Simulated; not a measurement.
Isolated molecules relaxed with PBE0-D4/def2-TZVP; ΔE leaves out vibrations. CBS: MP2 limit from def2 TZ/QZ plus the TZ coupled-cluster correction, frozen cores. DFT in def2-TZVPP. Elements past krypton have def2 core potentials. For In outer-core shells are correlated without core-valence functions, which leaves a few kJ/mol of doubt a bond. Each species was taken in one conformer, which may not be the lowest.

Consider the redistribution: `N[Si](N)(F)Cl` + `[CH3][In]([OH])[F]` → `N[Si](N)(O)F` + `[CH3][In]([F])[Cl]`.

`N[Si](N)(F)Cl`:

Z-matrix (Å, degrees):
```
Si
N 1 1.684
F 1 1.593 2 116.4
N 1 1.688 2 109.6 3 118.2
Cl 1 2.053 2 105.5 3 -114.9
H 2 1.006 1 121.2 3 -68.8
H 2 1.005 1 121.8 3 87.4
H 4 1.006 1 120.4 2 53.2
H 4 1.007 1 120.4 2 -158.4
```

`[CH3][In]([OH])[F]`:

```xyz
8

C    -0.280   -0.890   -1.010
In    0.112    0.189    0.779
O     0.544    2.061    1.229
F     0.071   -0.774    2.476
H     0.593   -0.852   -1.660
H    -0.502   -1.923   -0.748
H    -1.131   -0.447   -1.528
H     0.592    2.637    0.462
```

`N[Si](N)(O)F`:

Cartesian coordinates in Å:
```
N -1.059 -1.134 0.160
Si -0.052 0.216 0.226
N 0.601 0.493 -1.312
O 0.947 -0.104 1.483
F -0.747 1.620 0.571
H -1.683 -1.294 -0.610
H -1.299 -1.659 0.982
H 0.816 1.422 -1.628
H 1.133 -0.211 -1.795
H 1.342 0.650 1.923
```

`[CH3][In]([F])[Cl]`:

Cartesian coordinates in Å:
```
C 0.958 -0.532 0.197
In -0.872 0.487 -0.139
F -1.895 1.267 1.323
Cl -1.989 0.885 -2.128
H 0.896 -1.529 -0.238
H 1.764 0.020 -0.285
H 1.137 -0.598 1.269
```

```tsv
level	ΔE (kcal/mol)	difference from CCSD(T)/CBS
revPBE-D4	-20.7	2.6
B97M-V	-24.4	-1.1
PBE0-D4	-24.0	-0.7
B2PLYP	-24.2	-0.9
BLYP	-22.6	0.7
r2SCAN0	-25.8	-2.5
BHLYP	-27.5	-4.2
MP2/def2-SVP	-23.7	-0.4
CCSD(T)/def2-SVP	-24.4	-1.1
HF/def2-TZVPP	-30.6	-7.3
CCSD(T)/CBS	-23.3	0
```

(1) What do rigid-rotor, harmonic-oscillator terms from PBE0-D4/def2-TZVP frequencies (298.15 K, 1 bar) make of the CCSD(T)/CBS value? (Best estimate.)

Largest T1 diagnostic among the species: 0.016.

Results:

(1) The calculation gave: ΔZPE = +0.4 kcal/mol, ΔH = -23.0 kcal/mol, ΔS = 0 J/(mol·K), ΔG = -23.0 kcal/mol. Modes under 50 cm⁻¹ make the entropy rough.

At CCSD(T), def2-SVP lies −1.1 kcal/mol from the extrapolated value and def2-TZVPP −0.9 kcal/mol. Leaving LDA and LC-ωPBE aside and taking each functional with its dispersion term where it has one, the values, not all of them listed here, spread over 6.4 kcal/mol, from BHLYP-D4 to revPBE-D4. LDA lies −1.2 kcal/mol from PBE without D4.

CCSD(T)/CBS has its own doubt, a few kJ/mol and more with outer-core shells, so smaller differences from it don't rank the levels.

Wall times of runs on species here (7 to 10 atoms): revPBE-D4/def2-TZVPP single point (4 runs), 1.2 to 2.4 s each on 2 to 4 threads; LC-wPBE/def2-TZVPP single point, 2.2 s on 4 threads; BHLYP-D4/def2-TZVPP single point (4 runs), 1.8 to 3.2 s each on 2 to 4 threads; CCSD(T)/def2-SVP single point (4 runs), 2.3 to 6 s each on 2 to 4 threads; PBE0-D4/def2-TZVP relaxation (4 runs), 21 to 27 s each on 2 to 4 threads; PBE0-D4/def2-TZVP vibrational analysis (4 runs), 78 s to 2.3 min each on 2 to 4 threads. They ran on Arm Neoverse V1 or Intel Xeon Platinum 8581C (where recorded). Some hosts were shared, so the times are rough. The program was a development build.
